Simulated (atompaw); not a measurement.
**radium (Ra) PAW (atompaw): all-electron and pseudo phase curves**

Ra (Z = 88), PAW, made with atompaw 4.2.0.5 (LDA (PW92), scalar-relativistic). Core [Xe] 4f14 5d10, reference 6s2 6p6 6d0 7s2 7p0. Waves: 6s (bound); 7s (bound); 6p (bound); 7p (bound, empty); 6d (bound, empty); 6d channel at 1 Ry. Local part: troulliermartins scheme with l = 3 at 0 Ry, radius 2.15 bohr. Core correction: smooth core density matched at 1.65 bohr. Augmentation charge: sinc compensation charge, radius 2.80 bohr; PAW radius 3.00 bohr; waves and projectors: bloechl.

The phase is arctan(r·u′/u) with u = r·R(r), unwrapped; energies in Ry, scanned from -5 to 5 Ry. A pole is an energy at which the radial function vanishes at the test radius. The pseudo phase is shifted by a multiple of π to meet the all-electron one at the reference energy, and phase errors are pseudo minus all-electron; the curves can meet again beyond the range given. Levels narrower than the energy grid can be missing from the lists of poles.

| channel | radius (bohr) | reference energy (Ry) | poles, all-electron | poles, pseudo | unbroken range about the reference energy with phases within 0.05 rad | phase error 1 Ry above the reference energy (rad) |
| --- | --- | --- | --- | --- | --- | --- |
| s | 3.02 | -0.25 | -2.44, 3.38 | -2.43 | -2.7 to 0.3 | +0.160 |
| p | 3.02 | -0.08 | -0.77 | -0.81, -0.69 | -0.7 to 1.2 | +0.022 |
| d | 3.02 | -0.11 | 1.43 | 1.44 | below 3.3 | +0.000 |

Note: ghost states, extra bound levels that the all-electron valence spectrum of the same l lacks: s at -145.2 eV, p at -9.9 eV, d at -1.03 eV. A true bound ghost makes a file unfit for plane-wave use.

Phases in the p channel:

| E (Ry) | all-electron | pseudo |
| --- | --- | --- |
| -5.00 | 1.405 | 4.543 |
| -4.76 | 1.399 | 4.537 |
| -4.52 | 1.393 | 4.531 |
| -4.28 | 1.386 | 4.524 |
| -4.04 | 1.378 | 4.515 |
| -3.80 | 1.369 | 4.506 |
| -3.56 | 1.358 | 4.495 |
| -3.32 | 1.345 | 4.481 |
| -3.08 | 1.329 | 4.465 |
| -2.84 | 1.309 | 4.444 |
| -2.60 | 1.282 | 4.416 |
| -2.36 | 1.242 | 4.375 |
| -2.12 | 1.179 | 4.309 |
| -1.88 | 1.054 | 4.181 |
| -1.64 | 0.706 | 3.825 |
| -1.40 | -0.533 | 2.599 |
| -1.16 | -1.296 | 1.845 |
| -0.92 | -1.506 | 1.630 |
| -0.68 | -1.602 | -1.581 |
| -0.44 | -1.662 | -1.660 |
| -0.20 | -1.708 | -1.708 |
| 0.04 | -1.750 | -1.749 |
| 0.28 | -1.792 | -1.790 |
| 0.52 | -1.840 | -1.835 |
| 0.76 | -1.899 | -1.887 |
| 1.00 | -1.980 | -1.952 |
| 1.24 | -2.103 | -2.041 |
| 1.48 | -2.310 | -2.172 |
| 1.72 | -2.694 | -2.377 |
| 1.96 | -3.310 | -2.715 |
| 2.20 | -3.858 | -3.203 |
| 2.44 | -4.165 | -3.679 |
| 2.68 | -4.332 | -3.999 |
| 2.92 | -4.434 | -4.193 |
| 3.16 | -4.502 | -4.315 |
| 3.40 | -4.550 | -4.397 |
| 3.64 | -4.587 | -4.456 |
| 3.88 | -4.615 | -4.500 |
| 4.12 | -4.639 | -4.534 |
| 4.36 | -4.660 | -4.561 |
| 4.60 | -4.677 | -4.584 |
| 4.84 | -4.693 | -4.603 |

Timing: the atompaw run behind this took 9.7 s (wall time) on one thread (processor not recorded).
